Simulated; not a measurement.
Reaction (redistribution): `CO[SiH2][CH](F)[InH2]` + `[CH3][AlH2]` → `CO[SiH2][AlH2]` + `C[CH](F)[InH2]`

Isolated molecules relaxed with PBE0-D4/def2-TZVP; ΔE leaves out vibrations. CBS: MP2 limit from def2 TZ/QZ plus the TZ coupled-cluster correction, frozen cores. This one scheme is used for every species. Functionals use def2-TZVPP. B3LYP here is the variant with VWN-RPA as its local correlation; programs differ in this. HSE06 is defined as in plane-wave codes. def2 core potentials past Kr. For In outer-core shells are correlated without core-valence functions, which leaves a few kJ/mol of doubt a bond. One conformer a species, not always the lowest. Close contacts that the SMILES don't draw, and that count in the energies: In···O 2.47 Å in `CO[SiH2][CH](F)[InH2]`.

`CO[SiH2][CH](F)[InH2]`:

```xyz
14

C    -2.050    0.564   -0.259
O    -0.660    0.312   -0.178
Si    0.188    0.066    1.258
C     1.857   -0.346    0.552
F     2.769    0.715    0.650
In    1.167   -0.638   -1.549
H    -2.623   -0.283    0.131
H    -2.312    1.464    0.305
H    -2.313    0.718   -1.305
H     0.101    1.300    2.082
H    -0.464   -1.073    1.963
H     2.318   -1.237    0.985
H     0.489   -2.171   -1.960
H     1.533    0.607   -2.675
```

`[CH3][AlH2]`:

Z-matrix (Å, degrees):
```
C
Al 1 1.950
H 1 1.093 2 112.5
H 1 1.093 2 112.6 3 123.1
H 1 1.097 2 109.5 3 -118.4
H 2 1.590 1 120.6 3 29.8
H 2 1.590 1 120.6 3 -151.5
```

`CO[SiH2][AlH2]`:

Cartesian coordinates in Å:
```
C -1.350 -0.258 1.621
O -0.228 0.189 0.896
Si 0.015 -0.249 -0.681
Al 2.094 0.789 -1.484
H -1.300 0.162 2.627
H -1.365 -1.352 1.699
H -2.286 0.069 1.152
H 0.053 -1.745 -0.787
H -1.173 0.156 -1.503
H 2.986 1.718 -0.555
H 2.556 0.521 -2.983
```

`C[CH](F)[InH2]`:

Z-matrix (Å, degrees):
```
C
C 1 1.503
H 1 1.095 2 111.0
H 1 1.092 2 111.9 3 -121.1
H 1 1.094 2 109.8 3 119.2
F 2 1.414 1 108.7 3 56.9
In 2 2.197 1 116.7 3 171.8
H 2 1.094 1 110.5 3 -58.9
H 7 1.726 2 121.1 1 146.8
H 7 1.729 2 117.1 1 -36.9
```

| level | ΔE (kJ/mol) |
| --- | --- |
| r2SCAN0-D4 | 68.3 |
| HSE06-D4 | 57.7 |
| r2SCAN | 67.6 |
| B3LYP | 55.3 |

(1) What does CCSD(T)/CBS give? (Best estimate.)

Largest T1 diagnostic among the species: 0.013.

Answers

(1) The program gave: +73.3 kJ/mol. The listed levels differ from it by -5.0, -15.6, -5.7, -18.0 kJ/mol.

In def2-TZVPP, CCSD(T) changes the Hartree–Fock value by +15.5 kJ/mol (the triples alone add +2.9 kJ/mol) and MP2 changes it by +25.7 kJ/mol. The D4 term adds +8.8 kJ/mol with B3LYP and +4.9 kJ/mol with PBE0; it sums over pairs of atoms, weighted by their polarisabilities, and B3LYP, whose exchange is more repulsive, gets the larger term.

CCSD(T)/CBS has its own doubt, a few kJ/mol and more with outer-core shells, so smaller differences from it don't rank the levels.

Wall-clock times of runs on species here (7 to 14 atoms): HSE06-D4/def2-TZVPP single point, 1.6 s on 2 threads; PBE0-D4/def2-TZVPP single point (4 runs), 1.2 to 4.8 s each on 2 threads, plus one NVIDIA H100 GPU for one of the runs; r2SCAN0-D4/def2-TZVPP single point (4 runs), 2 to 8 s each on 2 threads, plus one NVIDIA H100 GPU for one of the runs; PBE0-D4/def2-TZVP relaxation (4 runs), 4.3 to 98 s each on 2 threads, plus one NVIDIA H100 GPU for one of the runs; PBE0-D4/def2-TZVP vibrational analysis (4 runs), 36 s to 3.6 min each on 2 threads, plus one NVIDIA H100 GPU for one of the runs; CCSD(T)/def2-TZVPP single point (4 runs), 6 s to 12 min each on 2 threads, plus one NVIDIA H100 GPU for one of the runs. They ran on AMD EPYC 7R13 or Arm Neoverse V1 (where recorded). Some hosts and some GPUs were shared, and the program was a development build.
